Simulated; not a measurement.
Reactions of C₅H₁₅AsSi (`CC[As]([SiH3])C(C)C`).

Isolated molecules relaxed with PBE0-D4/def2-TZVP; ΔE leaves out vibrations. CCSD(T)/CBS is the MP2 limit (def2-TZVPP, def2-QZVPP) plus CCSD(T) − MP2 in def2-TZVPP, frozen cores. This one scheme is used for every species, atoms too. For atomizations the MP2-based limit and the directly extrapolated one differ by several kJ/mol either way, and by 10 to 25 for some Ge, Se and Sn compounds, so smaller differences from it don't rank the levels. No spin–orbit coupling; open shells (•) take unrestricted orbitals. Spin–orbit coupling would lower the free atoms: a little for C, Si. def2 core potentials past Kr. Bonds to As, Sn are less sure, by a few kJ/mol each and by 10 to 20 or more in all where they break to atoms, as the def2 sets lack core-valence functions. Scalar relativity is left out up to krypton. One conformer a species, not always the lowest.

Question: Order these by ΔE at CCSD(T)/CBS, lowest first. (Estimate.)
A. `CC[As]([SiH3])C(C)C` → `CC[AsH][SiH3]` + `C=CC`
B. `CC[As]([SiH3])C(C)C` + `[NH2][Sn]([Cl])([Cl])[Cl]` → `CC(C)[NH][Sn]([Cl])([Cl])[Cl]` + `CC[AsH][SiH3]`
C. `CC[As]([SiH3])C(C)C` + `[OH][Sn][SH]` → `CC(C)[O][Sn][SH]` + `CC[AsH][SiH3]`
D. `CC[As]([SiH3])C(C)C` → As• + 5 C• + 15 H• + Si•
E. `CC[As]([SiH3])C(C)C` + `CNC` → `CC[As]([SiH3])N(C)C` + `CCC`
F. `CC[As]([SiH3])C(C)C` + H₂ → `CC[AsH][SiH3]` + `CCC`

Answer: F (-10.7 kcal/mol), E (+0.3 kcal/mol), B (+6.0 kcal/mol), C (+8.8 kcal/mol), A (+26.3 kcal/mol), D (+1915.5 kcal/mol).

Largest T1 diagnostic: 0.017, for `[OH][Sn][SH]`.

Wall-clock times of runs on species here (2 to 16 atoms): CCSD(T)/def2-QZVPP single point, 0.15 s on 2 threads; PBE0-D4/def2-TZVP vibrational analysis (8 runs), 0.15 s to 8.9 min each on 2 to 4 threads, plus one NVIDIA H100 GPU for one of the runs. They ran on various AMD EPYC and Arm Neoverse processors (where recorded). Some hosts and some GPUs were shared with other jobs. The program was a development build.
